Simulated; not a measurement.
Cm XXXVII, configuration [Kr] 4d10 4f14. All-electron calculation, non-relativistic Kohn-Sham, PBE, spin-polarised, spherical densities, point nucleus; relativity is left out, which matters for an element this heavy. Program: a radial shooting solver on a logarithmic mesh with Libxc functionals.

Normalised radial functions P(r) = r R(r), r in bohr:

```
   r/bohr * 4s, o 4p, + 4d (the largest magnitude, 2, reaches the edge; | marks zero, & curves that meet)
 0.001745                             &  *
 0.002236                             &   *
 0.002842                             &    *
 0.003613                             +o   *
 0.004593                             +o    *
 0.005886                             + o    *
 0.007483                             + o    *
 0.009513                             +   o  *
  0.01209                             +    o*
   0.0155                             |+  *  o
   0.0197                             * +      o
  0.02504                         *   |  +       o
  0.03184                     *       |    +      o
   0.0408                  *          |       + o
  0.05186                  *          |     o    +
  0.06593                        *   o|             +
  0.08382                   o         |    *          +
   0.1074             o               |             +*
   0.1365               o             |      +        *
   0.1736                        + o  |     *
   0.2207           +      *          |            o
   0.2828   +*                        |                         o
   0.3595  * +                        |                         o
    0.457           *+                |                 o
   0.5809                     &       |       o
   0.7444                          +* | o
   0.9464                             &
```

4s: eigenvalue -2330.5 eV, 3 radial nodes at r = 0.0200, 0.0747, 0.190 bohr, <r> = 0.340 bohr, 90 % of the charge inside 0.482 bohr. 4p: eigenvalue -2192.8 eV, 2 radial nodes at r = 0.0637, 0.182 bohr, <r> = 0.338 bohr, 90 % of the charge inside 0.484 bohr. 4d: eigenvalue -1936.3 eV, 1 radial node at r = 0.158 bohr, <r> = 0.331 bohr, 90 % of the charge inside 0.484 bohr.

Run time: the calculation behind this needed 0.18 s (wall time) on one thread (processor not recorded).
